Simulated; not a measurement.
Reactions of `[CH3][Ge]([OH])([OH])[F]`.

Computed with an electronic-structure code on PBE0-D4/def2-TZVP structures; ΔE is electronic, products minus reactants. CCSD(T)/CBS is the MP2 limit (def2-TZVPP, def2-QZVPP) plus CCSD(T) − MP2 in def2-TZVPP, frozen cores. This one scheme is used for every species. DFT in def2-TZVPP. For Ga, Ge, Se outer-core shells are correlated without core-valence functions, which leaves a few kJ/mol of doubt a bond. Scalar relativity is left out up to krypton. Each species was taken in one conformer, which may not be the lowest.

```csv
reaction,CCSD(T)/CBS(def2) (kJ/mol)
`[CH3][Ge]([OH])([OH])[F]` + `OCNBCl` → `[OH][Ge]([OH])([F])[Cl]` + `CBNCO`,19
`[CH3][Ge]([OH])([OH])[F]` + `C[Se]B(F)F` → `[OH][Ge]([OH])([F])[F]` + `C[Se]B(C)F`,80
`[CH3][Ge]([OH])([OH])[F]` + `F[SiH](Cl)[NH][GeH3]` → `[CH3][Ge]([OH])([F])[Cl]` + `O[SiH](F)[NH][GeH3]`,?
`[CH3][Ge]([OH])([OH])[F]` + `[OH][GaH][OH]` → `[CH3][GeH]([OH])[F]` + `[OH][Ga]([OH])[OH]`,2
`[CH3][Ge]([OH])([OH])[F]` + `[OH][GeH3]` → `C[O][GeH3]` + `[OH][GeH]([OH])[F]`,108
`[CH3][Ge]([OH])([OH])[F]` + `CC(N)=S` → `CNC(C)=S` + `[OH][GeH]([OH])[F]`,79
`[CH3][Ge]([OH])([OH])[F]` + `CC=N` → `[CH3][Ge]([CH3])([OH])[F]` + `N=CO`,?
```

**Question.** Fill in the missing values. (Estimate.)

**Answer.** Computed: `[CH3][Ge]([OH])([OH])[F]` + `F[SiH](Cl)[NH][GeH3]` → `[CH3][Ge]([OH])([F])[Cl]` + `O[SiH](F)[NH][GeH3]`: -39.5 kJ/mol; `[CH3][Ge]([OH])([OH])[F]` + `CC=N` → `[CH3][Ge]([CH3])([OH])[F]` + `N=CO`: +34.6 kJ/mol.

Largest T1 diagnostic: 0.016, for `CC(N)=S`.

Wall times of runs on species here (6 to 13 atoms): PBE0-D4/def2-TZVPP single point (21 runs), 0.4 to 13 s each on 2 to 4 threads; PBE0-D4/def2-TZVP vibrational analysis (16 runs), 11 s to 5.4 min each on 2 to 4 threads, plus one NVIDIA H100 GPU for 3 of the runs. They ran on various AMD EPYC, Arm Neoverse and Intel Xeon processors (where recorded). Some hosts and some GPUs were shared, so the times are rough. The program was a development build.
